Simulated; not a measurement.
Reactions of CH₄FInO, SMILES `[CH3][In]([OH])[F]`.

Calculated with an electronic-structure code (gas phase, PBE0-D4/def2-TZVP geometries, no zero-point term in ΔE). CCSD(T)/CBS adds triple-zeta CCSD(T) − MP2 to the extrapolated MP2 energy (def2 sets, frozen cores). This one scheme is used for every species, atoms too. No spin–orbit coupling; open shells (•) take unrestricted orbitals. Spin–orbit coupling would lower the free atoms: a little for C, F, O; strongly for In. def2 core potentials past Kr. Bonds to I, In, Te are less sure, by a few kJ/mol each and by 10 to 20 or more in all where they break to atoms, as the def2 sets lack core-valence functions. Each species was taken in one conformer, which may not be the lowest.

(1) Order these by ΔE at CCSD(T)/CBS, lowest first. (Best estimate.)
A. `[CH3][In]([OH])[F]` + HCl → `[CH3][In]([F])[Cl]` + H₂O
B. `[CH3][In]([OH])[F]` + NH₃ → `[CH3][In]([NH2])[OH]` + H–F
C. `[CH3][In]([OH])[F]` + HCl → `[CH3][In]([OH])[Cl]` + H–F
D. `[CH3][In]([OH])[F]` + HI → `[CH3][In]([F])[I]` + H₂O
E. `[CH3][In]([OH])[F]` + H₂ → `[OH][InH][F]` + CH₄
F. `[CH3][In]([OH])[F]` → `[CH2]` (triplet) + `[OH][InH][F]`
G. `[CH3][In]([OH])[F]` → C• + F• + 4 H• + In• + O•
H. `[CH3][In]([OH])[F]` + H₂Te → `[CH3][In]([F])[TeH]` + H₂O

Largest T1 diagnostic: 0.017, for `[OH][InH][F]`.

Answers

(1) D (-1.30 eV), H (-1.10 eV), A (-0.96 eV), C (-0.60 eV), E (-0.33 eV), B (+0.54 eV), F (+4.88 eV), G (+28.28 eV).

Wall-clock times of runs on species here (2 to 10 atoms): PBE0-D4/def2-TZVP relaxation (16 runs), 0.15 to 29 s each; PBE0-D4/def2-TZVP vibrational analysis (15 runs), 0.15 s to 2.3 min each. They ran on 2 to 4 threads of various AMD EPYC and Arm Neoverse processors (where recorded). Some hosts were shared with other jobs. The program was a development build.
